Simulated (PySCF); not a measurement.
NMR data simulated for an unnamed compound:

¹H NMR (600 MHz, computed): δ 4.01 (s, 2H), 2.35 (s, 3H), 1.07 (s, 9H).

¹³C{¹H} NMR (computed): δ 244.6 (C), 40.1 (CH3), 28.0 (CH3), 19.5 (C).

Computational details: coordinates at the PBE0-D3(BJ)/def2-SVP level, GIAO B3LYP/pcSseg-1 shieldings, in PySCF 2.14.0 with density-fitted response routines (one averaged value for each set of equivalent atoms, non-relativistic Hamiltonian, single conformer, in vacuum).

δ = σ(ref) − σ, references computed at the same level: ¹H and ¹³C vs TMS.

Question: Which of these does the molecule contain: an ester, a tert-butyl group, an amide, a Si–H bond, a three-membered ring?

Answer: 
- An ester: no.
- A tert-butyl group: yes (δC 28.0, 19.5; δH 1.07 (s)).
- An amide: no.
- A Si–H bond: yes (δH 4.01 (s)).
- A three-membered ring: no.

The data belong to SMILES CC(=O)[SiH2]C(C)(C)C, C₆H₁₄OSi; they needn't prove each group on their own.

Carbon signals by region: 1 in the far downfield region (above 160 ppm), 3 below 50 ppm. Above 160 ppm: 244.6, carbonyl carbon.

Shifts are as computed. Against solution values, carbons near 30 ppm lie about +2 ppm off and those near 130 ppm about +6 ppm. Of 1309 compounds with measured shifts, 239 miss one by over three times the rms of a fit or turn the order of signals round; such compounds aren't used in these exercises. No couplings were computed; multiplicities are counted from neighbouring protons, with m where these are inequivalent, close in shift, in a saturated or five-membered ring or joined by F or P, and br s for small geminal =CH2 splittings.

The B3LYP/pcSseg-1 NMR shielding run behind this (22 atoms in its input) took 77 s of wall time on one thread of Arm Neoverse N1, with a peak memory of 1.1 GiB. The host was shared with other jobs, which can slow a run.
